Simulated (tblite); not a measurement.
Compound: C5H11OP.
Numbering: `[CH3:1][CH2:2][P@@:3]1(=[O:4])[CH2:5][C@@H:6]1[CH3:7]` (hydrogens: H8, H9, H10 on C1; H11, H12 on C2; H13, H14 on C5; H15 on C6; H16, H17, H18 on C7)

Cartesian coordinates in Å at the GFN2-xTB level; atoms count from 1:
```
atom  x, y, z in Å
C1    -2.787   -0.169    0.279
C2    -1.600    0.783    0.278
P3    -0.085   -0.182    0.660
O4    -0.039   -0.898    1.942
C5     0.693   -0.846   -0.834
C6     1.400    0.404   -0.209
C7     2.743    0.175    0.429
H8    -2.694   -0.895   -0.527
H9    -2.819   -0.713    1.221
H10   -3.721    0.376    0.155
H11   -1.710    1.537    1.062
H12   -1.478    1.282   -0.682
H13    0.271   -0.715   -1.820
H14    1.234   -1.777   -0.723
H15    1.343    1.298   -0.820
H16    3.078    1.067    0.956
H17    3.490   -0.083   -0.321
H18    2.670   -0.640    1.147
```

Calculated harmonic vibrations of the isolated species, GFN2-xTB (tblite), most abundant isotopes, no scaling. Errors from tens to a few hundred cm⁻¹ against measured bands are possible. One conformer, not necessarily the lowest.

Harmonic wavenumbers (cm⁻¹): 59.2, 101.9, 150.6, 183.5, 186.6, 227.8, 263.0, 296.1, 370.9, 400.8, 623.5, 684.9, 716.4, 764.1, 769.7, 897.7, 932.3, 964.0, 986.4, 1000.6, 1022.3, 1065.7, 1100.4, 1118.8, 1161.2, 1211.0, 1242.6, 1268.9, 1294.1, 1392.5, 1402.4, 1409.1, 1427.2, 1484.2, 1485.4, 1489.0, 1492.0, 2952.3, 2989.7, 2998.0, 3018.9, 3023.2, 3025.9, 3027.5, 3028.1, 3035.4, 3051.5, 3073.9.

A = 4301, B = 1443, C = 1294 MHz; mass 118.055 u (most abundant isotopes); point group C1, symmetry number 1.

**Question.** What is the zero-point energy?

**Answer.** Half the sum of the wavenumbers: 32936 cm⁻¹ = 94.17 kcal/mol.

**Question.** Entropy at 273.15 K, 1 bar (ideal gas, RRHO, classical rotation)?

**Answer.** Translation 39.80, rotation 27.82, vibration 22.52: S = 90.1 cal/(mol K).

**Question.** And Cp and H(273.15 K) − H(0)?

**Answer.** Cp = 32.49 cal/(mol K), of which vibrations give 24.54 (their classical limit is 48 R = 95.4); H(273.15 K) − H(0) = 5.56 kcal/mol without the zero-point energy, 3.39 from vibrations.

**Question.** What must be added to the electronic energy to get the Gibbs energy at 273.15 K and 1 bar?

**Answer.** ZPE + [H(273.15 K) − H(0)] − T·S = 94.17 + 5.56 − 24.62 = 75.11 kcal/mol.

**Question.** How do the functions run with temperature in this model?

**Answer.** 
```tsv
T (K)	S (cal/(mol K))	Cp (cal/(mol K))	H − H(0) (kcal/mol)	G − H(0) (kcal/mol)	ln q(vib)
100	66.1	17.7	1.21	-5.40	1.17
200	81.1	26.2	3.42	-12.80	3.42
300	93.3	34.9	6.46	-21.53	5.71
500	115.3	51.9	15.21	-42.43	10.25
800	143.7	68.7	33.52	-81.41	16.88
1000	159.8	76.1	48.04	-111.79	21.03
```

q(vib) and H(0) count from the zero-point level.

Hindered rotation and anharmonicity are outside this model. Other conformers, if any are populated, would add a mixing term that is left out. The structure is chiral; the term R ln 2 for an equal mix with its mirror image is left out.
